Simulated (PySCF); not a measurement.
**Deuteron quadrupole couplings in `C=C(C)[P@@H+]1C[C@@H]1C`**

C6H12P (charge +1).
Z-matrix (Å and degrees, GFN2-xTB geometry), rows numbered from 1:
```
C 
C   1  1.3282
C   2  1.4915  1  126.52
P   2  1.8149  1  116.91  3   178.10
C   4  1.8001  2  121.52  1  -169.54
C   5  1.5345  4   65.81  2  -114.74
C   6  1.5042  4  122.09  5  -111.10
H   1  1.0770  2  120.87  3     0.46
H   1  1.0784  2  122.79  3  -179.63
H   3  1.0868  2  109.63  1    -0.91
H   3  1.0895  2  111.57  1  -120.54
H   3  1.0903  2  110.77  1   118.67
H   4  1.3743  2  114.75  1   -26.95
H   5  1.0848  4  116.53  6   108.43
H   5  1.0830  4  118.93  6  -110.24
H   6  1.0876  4  113.01  5   108.09
H   7  1.0892  6  108.94  4   158.22
H   7  1.0871  6  112.16  4    38.78
H   7  1.0877  6  110.94  4   -83.18
```

Level: PBE0/pcSseg-1 (PySCF, non-relativistic); Q(2H) = 0.00286 b; rigid geometry, the same for H and D, with no vibrational averaging.

Problem. Rank these positions by the coupling χzz of a deuteron there, largest first.
A. H9 (vinylic hydrogen)
B. H10 (methyl hydrogen)
C. H13 (P–H hydrogen)
D. H14 (methylene hydrogen)

Solution. A (217 kHz), D (211 kHz), B (207 kHz), C (139 kHz).

Problem. What are Vzz, η and χzz (234.96 MHz × Q × Vzz) at all hydrogens?

Solution. 
| atom | bonded to | bond length (Å) | Vzz (au) | η | χzz (kHz) |
| --- | --- | --- | --- | --- | --- |
| H8 | C1 | 1.077 | 0.3260 | 0.04 | 219 |
| H9 | C1 | 1.078 | 0.3236 | 0.06 | 217 |
| H10 | C3 | 1.087 | 0.3085 | 0.05 | 207 |
| H11 | C3 | 1.089 | 0.3071 | 0.05 | 206 |
| H12 | C3 | 1.090 | 0.3029 | 0.04 | 204 |
| H13 | P4 | 1.374 | 0.2067 | 0.10 | 139 |
| H14 | C5 | 1.085 | 0.3145 | 0.05 | 211 |
| H15 | C5 | 1.083 | 0.3168 | 0.05 | 213 |
| H16 | C6 | 1.088 | 0.3044 | 0.06 | 205 |
| H17 | C7 | 1.089 | 0.3041 | 0.04 | 204 |
| H18 | C7 | 1.087 | 0.3112 | 0.06 | 209 |
| H19 | C7 | 1.088 | 0.3066 | 0.04 | 206 |

Problem. Average by the element that carries the hydrogen.

Solution. on C: 209 kHz over 11 positions, mean bond length 1.086 Å; on P: 139 kHz over 1 position, mean bond length 1.374 Å.

Problem. How does χzz go with the bond length over the 11 C–H bonds?

Solution. A straight-line fit has a slope of -11.7 kHz for each 0.01 Å, with a correlation coefficient of -0.97, over lengths from 1.077 to 1.090 Å. The longer bonds have the smaller couplings here.

Problem. Give the 2H NMR doublet splittings at H13 for a magnetic field along the z, y and x axes of the gradient: 3χ/2, 3χ(1 + η)/4, 3χ(1 − η)/4.

Solution. With |χ| = 138.9 kHz and η = 0.102: 208, 115 and 94 kHz, to first order and without motion.

Isolated species at its GFN2-xTB geometry (one conformer only). GFN2-xTB bond lengths can be off by several hundredths of an ångström, more for odd bonds, and the gradients follow them. With so small a basis the couplings can be 20 % off.

Time and hardware: the PBE0/pcSseg-1 NMR shielding run behind this (19 atoms in its input) took 27 s (wall time) on one thread of Arm Neoverse V1, with a peak memory of 0.84 GiB. The host was shared with other jobs, which can slow a run.
